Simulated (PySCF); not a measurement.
Isomers of C6H10O, one GFN2-xTB conformer each. Single-point energies are computed at PBE0/pcSseg-1 (PySCF, gas phase, no added dispersion term), electronic only.

Task: Rank them by PBE0/pcSseg-1 energy, lowest first (kJ/mol).
A. `CC(C)(C)C=C=O`
B. `[CH3:1][O:2][C:3]1=[CH:4][CH2:5][CH2:6][CH2:7]1` with C1–O2–C3–C4 -1°, C3–C4–C5–C6 -13°, C4–C5–C6–C7 21°, C5–C6–C7–C3 -21°, O2–C3–C7–C6 -167°
C. `[CH2:1]=[CH:2]/[CH:3]=[CH:4]\[CH2:5][O:6][CH3:7]` with C1–C2–C3–C4 -179°, C3–C4–C5–O6 -179°, C4–C5–O6–C7 -179°
D. `C1C[C@H]2CC[C@@H]1O2`

Result: D (0.0), A (54.4), B (57.1), C (164.4).

As drawn, the highest has a C=C bond outside aromatic rings, which the lowest lacks. Neighbours about 10 kJ/mol apart or less (CC(C)(C)C=C=O and COC1=CCCC1) can change places with a better method, another conformer or zero-point energy. GFN2-xTB itself gives, in the same order: 0.0, 111.6, 76.2, 226.4. Both levels put the same isomer lowest; measured from each level's own lowest isomer, the values differ by up to 62.0 kJ/mol (C=C/C=C\COC: 226.4 against 164.4).

Task: Which frontier levels, dipoles and rotational constants go with these structures?

Result: 
```csv
SMILES,"HOMO (eV, PBE0/pcSseg-1)",LUMO (eV),dipole (D),"A, B, C (MHz)"
C1C[C@H]2CC[C@@H]1O2,-7.46,1.29,1.56,"3978, 3339, 2905"
CC(C)(C)C=C=O,-6.63,-0.84,2.06,"4484, 1639, 1625"
COC1=CCCC1,-6.16,1.34,0.88,"6262, 1872, 1504"
C=C/C=C\COC,-6.59,-0.85,1.37,"10257, 980.8, 905.5"
```

Run times: 4 timed runs behind this (PBE0/pcSseg-1 NMR shielding; inputs of 17 atoms) needed 18 to 62 s of wall time each, on one thread of AMD EPYC (where recorded). Some hosts were shared with other jobs, which can slow a run.
